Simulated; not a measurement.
H$_{6}$AlP, singlet, at a GFN2-xTB geometry (such geometries of metal compounds can be far from the true shape), with bond 8-5 at 1.8 times its length; SC-NEVPT2/STO-3G, CASSCF(6,6).

The input:
Input:
```yaml
crystal:
  periodic: [false, false, false]
  atoms:
    - {symbol: Al, position_ang: [0.55326020, 1.01887753, 0.71778948]}
    - {symbol: H, position_ang: [1.56267141, -0.06604583, 1.26732492]}
    - {symbol: H, position_ang: [1.03340680, 1.93587076, -0.45521414]}
    - {symbol: H, position_ang: [-0.62532286, 1.46549649, 1.64008998]}
    - {symbol: P, position_ang: [-0.51058897, -0.80591906, -0.61411169]}
    - {symbol: H, position_ang: [0.58135661, -1.33626371, -1.27722723]}
    - {symbol: H, position_ang: [-1.43998354, -1.26896666, -1.53279049]}
    - {symbol: H, position_ang: [-0.75374670, -2.75134821, 0.92010197]}
basis:
  gaussian:
    orbitals: STO-3G
magnetization: {spin_polarized: false}
correlation: {method: sc_nevpt2, electrons: all, active_space: {window: {electrons: 6, orbitals: 6}}}
```

### Question
What does the program print? Leave out banner, timings and long lists.

### Answer

```
Functional definition: HF
268 factors; integrals over basis functions are off by at most 3.0e-5 eV
mean field evaluation 1: about -15756.7270 eV, gradient 1.9e1 eV
mean field evaluation 2: about -15756.7459 eV, gradient 1.9e1 eV
mean field evaluation 4: about -15759.2416 eV, gradient 1.6e0 eV
mean field evaluation 8: about -15759.2591 eV, gradient 1.6e-2 eV
mean field -15759.25910704 eV, -579.1420901743 hartree, gradient 8.3e-7 eV, S^2 0.000000; 0 other end points of the search recorded, 0 dependent functions left out; unrestricted orbitals would lower it
reference -15759.25910704 eV, -579.1420901743 hartree; 17, 17 occupied and 7, 7 virtual orbitals, 268 factors
state -15763.33117250 eV, -579.2917358197 hartree
state -15763.33117250 eV, -579.2917358197 hartree; corrected -15764.68642830 eV, -579.3415405516 hartree
state -15763.23963687 eV, -579.2883719474 hartree
state -15763.23963687 eV, -579.2883719474 hartree; corrected -15764.64863896 eV, -579.3401518193 hartree
state -15763.33117250 eV, -579.2917358197 hartree; corrected -15764.68642830 eV, -579.3415405516 hartree
Total energy: -15764.68642830 eV, -579.3415405516 hartree
```
